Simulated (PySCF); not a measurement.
Bonds: Ni1-P2 2.147 Å, Ni1-P6 2.144 Å, Ni1-P10 2.146 Å, Ni1-C14 1.745 Å, C14-O15 1.150 Å. P2 carries H3, H4, H5; P6 carries H7, H8, H9; P10 carries H11, H12, H13.

[PySCF 2.14.0 with density-fitted response routines: σ from GIAO-B3LYP/pcSseg-1 (pcSseg-2 on Ni); coordinates at the PBE0-D3(BJ)/def2-SVP level; non-relativistic Hamiltonian; averaged over atoms made equivalent by symmetry, fast rotation or ring inversion; in vacuum; one computed conformer]

References, each an isolated molecule treated in the same way: ¹³C and ¹H against TMS; ⁶¹Ni vs Ni(CO)4; ³¹P against H3PO4; H2O for ¹⁷O.

```csv
atoms,nucleus,count,δ (ppm)
C14,¹³C,1,210.0
P2/P6/P10,³¹P,3,?
H3/H4/H5/H7/H8/H9/H11/H12/H13,¹H,9,?
O15,¹⁷O,1,395.9
Ni1,⁶¹Ni,1,-113
```

Q: Fill in the missing shifts.

A: 
- H3/H4/H5/H7/H8/H9/H11/H12/H13: 3.37 ppm, hydrogen on a phosphorus bonded to Ni
- P2/P6/P10: -193.4 ppm, phosphorus bonded to Ni, 3 H

Shifts are as computed, not scaled to solution data. Of 1309 compounds with measured shifts, 239 miss one by over three times the rms of a fit or turn the order of signals round; such compounds aren't used in these exercises. Unscaled 17O shifts of doubly bonded oxygen tend to come out too high, by tens of ppm or more. Experimental scales use liquid or dissolved standards, which lie at an offset from isolated H2O (liquid H2O: subtract about 36 ppm) and H3PO4.

Timing: the B3LYP/pcSseg-1 Ni:pcSseg-2 NMR shielding run behind this (15 atoms in its input) took 39 s (wall time) on one thread of Arm Neoverse V2, with a peak memory of 1.2 GiB. The host was shared with other jobs, which can slow a run.
